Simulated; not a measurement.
Reactions of CH7BrO2Si2, SMILES `CO[Si](O)([SiH3])Br`.

Calculated with an electronic-structure code (gas phase, PBE0-D4/def2-TZVP geometries, no zero-point term in ΔE). CBS: MP2 limit from def2 TZ/QZ plus the TZ coupled-cluster correction, frozen cores. DFT in def2-TZVPP. For Br, Ge, Mg, Se outer-core shells are correlated without core-valence functions, which leaves a few kJ/mol of doubt a bond. Scalar relativity is left out up to krypton. One conformer a species, not always the lowest.

```json
{"reaction": "`CO[Si](O)([SiH3])Br` + `C[SiH]1CO1` → `CO[Si](C)(O)Br` + `[SiH3][SiH]1CO1`", "CCSD(T)/CBS(def2) (eV)": "-0.11"}
{"reaction": "`CO[Si](O)([SiH3])Br` + `C=C[SiH](Cl)Cl` → `CO[Si](O)([SiH3])Cl` + `C=C[SiH](Cl)Br`", "CCSD(T)/CBS(def2) (eV)": "?"}
{"reaction": "`CO[Si](O)([SiH3])Br` + `CC1(Cl)C[SiH2]1` → `[SiH3]C1(Cl)C[SiH2]1` + `CO[Si](C)(O)Br`", "CCSD(T)/CBS(def2) (eV)": "-0.59"}
{"reaction": "`CO[Si](O)([SiH3])Br` + `[OH][Mg][O][SiH3]` → `[SiH3][O][Mg][O][SiH3]` + `CO[SiH](O)Br`", "CCSD(T)/CBS(def2) (eV)": "?"}
{"reaction": "`CO[Si](O)([SiH3])Br` + `N[SiH]1C=N1` → `CO[Si](N)(O)[SiH3]` + `Br[SiH]1C=N1`", "CCSD(T)/CBS(def2) (eV)": "?"}
{"reaction": "`CO[Si](O)([SiH3])Br` + `CCB(O)O` → `CCB(O)O[SiH3]` + `CO[SiH](O)Br`", "CCSD(T)/CBS(def2) (eV)": "-0.94"}
{"reaction": "`CO[Si](O)([SiH3])Br` + `CB(C)N` → `CB(C)N[SiH3]` + `CO[SiH](O)Br`", "CCSD(T)/CBS(def2) (eV)": "-0.44"}
{"reaction": "`CO[Si](O)([SiH3])Br` + `[GeH3][SeH]` → `[SiH3][Se][GeH3]` + `CO[SiH](O)Br`", "CCSD(T)/CBS(def2) (eV)": "-0.74"}
{"reaction": "`CO[Si](O)([SiH3])Br` + `CNN` → `CNNC` + `O[Si](O)([SiH3])Br`", "CCSD(T)/CBS(def2) (eV)": "-0.28"}
```

Question: Fill in the missing values. (Best estimate.)

Answer: the program gave: `CO[Si](O)([SiH3])Br` + `C=C[SiH](Cl)Cl` → `CO[Si](O)([SiH3])Cl` + `C=C[SiH](Cl)Br`: +0.01 eV; `CO[Si](O)([SiH3])Br` + `[OH][Mg][O][SiH3]` → `[SiH3][O][Mg][O][SiH3]` + `CO[SiH](O)Br`: -1.32 eV; `CO[Si](O)([SiH3])Br` + `N[SiH]1C=N1` → `CO[Si](N)(O)[SiH3]` + `Br[SiH]1C=N1`: +0.13 eV.

Largest T1 diagnostic: 0.015, for `[SiH3][SiH]1CO1`.

Wall times of runs on species here (6 to 15 atoms): PBE0-D4/def2-TZVPP single point (24 runs), 1 to 22 s each on 2 to 4 threads, plus one NVIDIA H100 GPU for 5 of the runs; PBE0-D4/def2-TZVP relaxation (24 runs), 8 to 89 s each on 2 to 4 threads, plus one NVIDIA H100 GPU for 6 of the runs; CCSD(T)/def2-TZVPP single point (24 runs), 7.5 s to 10 min each on 2 to 4 threads, plus one NVIDIA H100 GPU for 6 of the runs; PBE0-D4/def2-TZVP vibrational analysis (16 runs), 49 s to 4.8 min each on 2 to 4 threads. They ran on various AMD EPYC, Arm Neoverse and Intel Xeon processors (where recorded). Some hosts and some GPUs were shared, and the program was a development build.
